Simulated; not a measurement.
`[CH3][Ta]([NH2])([F])=[S]` + HCl → `[CH3][Ta]([NH2])(=[S])[Cl]` + H–F at 700 K and 1 bar (ligand exchange at a Ta–F bond).

Calculated with an electronic-structure code (gas phase, PBE0-D4/def2-TZVP geometries, no zero-point term in ΔE). CCSD(T)/CBS adds triple-zeta CCSD(T) − MP2 to the extrapolated MP2 energy (def2 sets, frozen cores). This one scheme is used for every species. def2 core potentials past Kr. For Ta outer-core shells are correlated without core-valence functions, which leaves a few kJ/mol of doubt a bond. Each species was taken in one conformer, which may not be the lowest.

| species | CCSD(T)/CBS energy (Eh) | H − E (kJ/mol) | S (J/(mol·K)) |
| --- | --- | --- | --- |
| `[CH3][Ta]([NH2])([F])=[S]` | -650.38845 | 253.1 | 505.7 |
| HCl | -460.38127 | 38.4 | 211.8 |
| `[CH3][Ta]([NH2])(=[S])[Cl]` | -1010.37366 | 252.5 | 518.7 |
| H–F | -100.39570 | 45.2 | 198.5 |

H − E and S are ideal-gas, rigid-rotor, harmonic terms from PBE0-D4/def2-TZVP, for one conformer and one mirror image of each species. 1 Eh = 2625.50 kJ/mol, R = 8.31446 J/(mol·K).

By hand: ΔE, ΔH, ΔS and ΔG.

ΔE = (-1010.37366) + (-100.39570) − (-650.38845) − (-460.38127) = 0.00036 Eh = 0.9 kJ/mol. Δ(H − E) = 252.5 + 45.2 − 253.1 − 38.4 = 6.2, so ΔH = 7.1 kJ/mol. ΔS = 518.7 + 198.5 − 505.7 − 211.8 = -0.3 J/(mol·K). ΔG = 7.1 − 700 × (-0.3)/1000 = 7.3 kJ/mol.

By hand: the equilibrium constant, and the temperature at which ΔG would vanish if ΔH and ΔS stayed fixed.

log₁₀ K = −ΔG/(RT ln 10) = -0.5. ΔH and −TΔS have one sign here, so there is no such temperature. One of them is within its doubt of zero, so this could turn.

The number of gas molecules stays the same, so ΔS is small and ΔH decides. A doubt of 5 kJ/mol in ΔE shifts log₁₀ K by 0.4 here. Other conformers and mirror images would add mixing entropy, several J/(mol·K) or more a flexible species. These are equilibria of isolated gas molecules and say nothing of rates. Largest T1 diagnostic: 0.020 (customary marks: 0.02 for closed shells, 0.045 for open ones).

Wall times of runs on species here (2 to 10 atoms): PBE0-D4/def2-TZVP relaxation (4 runs), 0.65 s to 1.9 min each on 2 to 4 threads, plus one NVIDIA H100 GPU for one of the runs; PBE0-D4/def2-TZVP vibrational analysis (4 runs), 1.2 s to 3.3 min each on 2 to 4 threads, plus one NVIDIA H100 GPU for one of the runs. They ran on AMD EPYC 7R13 or Arm Neoverse V1 (where recorded). Some hosts and some GPUs were shared, so the times are rough. The program was a development build.
